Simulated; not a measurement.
Reactions of BF3H2Si, SMILES `B[Si](F)(F)F`.

Calculated with an electronic-structure code (gas phase, PBE0-D4/def2-TZVP geometries, no zero-point term in ΔE). CBS: MP2 limit from def2 TZ/QZ plus the TZ coupled-cluster correction, frozen cores. This one scheme is used for every species. Elements past krypton have def2 core potentials. For I outer-core shells are correlated without core-valence functions, which leaves a few kJ/mol of doubt a bond. Each species was taken in one conformer, which may not be the lowest.

Task: Order these by ΔE at CCSD(T)/CBS, lowest first. (Best estimate.)
A. `B[Si](F)(F)F` + `CB(C)[SiH3]` → `B[Si](F)(F)[SiH3]` + `CB(C)F`
B. `B[Si](F)(F)F` + `[AlH2][CH2]CI` → `BCCI` + `F[Si](F)(F)[AlH2]`
C. `B[Si](F)(F)F` + `CN[SiH2][SiH3]` → `CN[Si](F)(F)F` + `B[SiH2][SiH3]`
D. `B[Si](F)(F)F` + `N#CO` → `BOC#N` + `F[SiH](F)F`
E. `B[Si](F)(F)F` + `N=CF` → `BN=CF` + `F[SiH](F)F`

Result: D (-154.6 kJ/mol), E (-138.0 kJ/mol), C (-50.5 kJ/mol), B (-26.3 kJ/mol), A (+0.7 kJ/mol).

Largest T1 diagnostic: 0.016, for `BOC#N`.

Wall times of runs on species here (4 to 13 atoms): PBE0-D4/def2-TZVP relaxation (15 runs), 7 to 55 s each; PBE0-D4/def2-TZVP vibrational analysis (13 runs), 18 s to 3 min each. They ran on 2 to 4 threads of various AMD EPYC and Arm Neoverse processors (where recorded). Some hosts were shared with other jobs. The program was a development build.
